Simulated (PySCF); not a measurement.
**No(62+): ionisation energy**

No(62+) [Kr] 4d4 (5D) → No(63+) [Kr] 4d3 (4F), as a difference of total energies. Computed with PySCF 2.14 in an even-tempered Gaussian basis (18 s from 10 bohr⁻², ratio 2.5; 14 p from 13 bohr⁻², ratio 2.5; 8 d from 13 bohr⁻², ratio 2.5; 4 f from 55 bohr⁻², ratio 2.7; 3 g from 83 bohr⁻², ratio 2.7), with scalar relativity by spin-free X2C-1e. Correlated levels: outer shells: [Ar] 3d10 frozen; virtual orbitals above 40 to 60 times the deepest correlated orbital energy dropped. The calculations carry no spin-orbit coupling.

| method | ionisation energy (eV) |
| --- | --- |
| UHF | 4183.3 |
| LDA | 4184.4 |
| PBE | 4184.2 |
| PBE0 | 4184.5 |
| r2SCAN | 4184.2 |
| MP2 (outer shells) | 4183.3 |
| SCS-MP2 (outer shells) | 4183.1 |

Spin-orbit coupling is strong in these open shells (close to jj coupling). The scalar numbers leave it out and a first-order estimate fails, so it can dominate the gap to the real levels.

Breit and QED terms and the two-electron picture change are absent.

For comparison: 4234 ± 15 eV (theoretical estimate listed by NIST; NIST Atomic Spectra Database, ionization energies).
